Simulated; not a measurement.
Coupled-cluster run, CH6FSi2 (`C[SiH](F)[SiH2]`) radical.

```yaml
crystal:
  periodic: [false, false, false]
  atoms:
    - {symbol: C, position_ang: [0.076513, 1.465611, 0.241162]}
    - {symbol: Si, position_ang: [-0.388544, -0.284923, 0.666014]}
    - {symbol: F, position_ang: [0.263750, -0.631790, 2.095409]}
    - {symbol: Si, position_ang: [0.343785, -1.879094, -0.871093]}
    - {symbol: H, position_ang: [-0.393673, 1.763053, -0.699696]}
    - {symbol: H, position_ang: [-0.259764, 2.149292, 1.025285]}
    - {symbol: H, position_ang: [1.157797, 1.569823, 0.130163]}
    - {symbol: H, position_ang: [-1.863416, -0.419397, 0.808925]}
    - {symbol: H, position_ang: [-0.587154, -2.077677, -2.016195]}
    - {symbol: H, position_ang: [1.733906, -1.705899, -1.376873]}
basis:
  gaussian: {orbitals: def2-SVP}
magnetization: {spin_polarized: true, initial_magnetization: 1}
correlation: {method: ccsd_t}
scf: {omitted_lower_state_checks: [cluster_reference]}
```

```sh
$ dft run in.yaml --threads 4 --pin off --events-out ev --progress --plain --max-ram 10444MiB
```

Log, shortened:

```
Functional definition: HF
918 factors; integrals over basis functions are off by at most 1.1e-3 eV
mean field evaluation 1: about -19545.9404 eV, gradient 2.2e1 eV
mean field evaluation 2: about -19545.9417 eV, gradient 2.2e1 eV
mean field evaluation 4: about -19548.5969 eV, gradient 2.4e0 eV
mean field evaluation 8: about -19548.6661 eV, gradient 1.3e-1 eV
mean field -19548.66669908 eV, -718.4002506288 hartree, gradient 1.1e-6 eV, S^2 0.758703; 0 other end points of the search recorded, 0 dependent functions left out
12 core orbitals not correlated: weight in the atoms' cores, before any rotation towards them, 1.000 or more for the frozen orbitals, at most 0.000 for the correlated occupied ones
reference -19548.66669908 eV, -718.4002506288 hartree; 13, 12 occupied and 69, 70 virtual orbitals, 918 factors
second order -13.85189603 eV of doubles, -0.00000000 eV of singles
cycle   1  -14.76633983 eV  change   -9.1e-1 eV  update   9.1e-2
cycle   2  -15.17980685 eV  change   -4.1e-1 eV  update   2.9e-2
cycle   3  -15.27835299 eV  change   -9.9e-2 eV  update   1.4e-2
cycle   4  -15.27821377 eV  change    1.4e-4 eV  update   4.2e-3
cycle   5  -15.27686776 eV  change    1.3e-3 eV  update   1.8e-3
cycle   6  -15.27686285 eV  change    4.9e-6 eV  update   8.7e-4
cycle   7  -15.27685894 eV  change    3.9e-6 eV  update   3.7e-4
cycle   8  -15.27694231 eV  change   -8.3e-5 eV  update   1.8e-4
cycle   9  -15.27700316 eV  change   -6.1e-5 eV  update   7.9e-5
cycle  10  -15.27697740 eV  change    2.6e-5 eV  update   3.8e-5
cycle  11  -15.27697584 eV  change    1.6e-6 eV  update   1.8e-5
perturbative correction -0.34411226 eV, -0.0126458923 hartree
Total energy: -19564.28778717 eV, -718.9743150281 hartree
Checks for a lower state left out: cluster_reference
```

Hardware: 4 threads of an AMD EPYC 7B13 on a shared host. Wall time 6.5 s, peak host memory 0.66 GiB.

Correlation energy per correlated electron: -0.625 eV. T1 diagnostic: 0.0119.
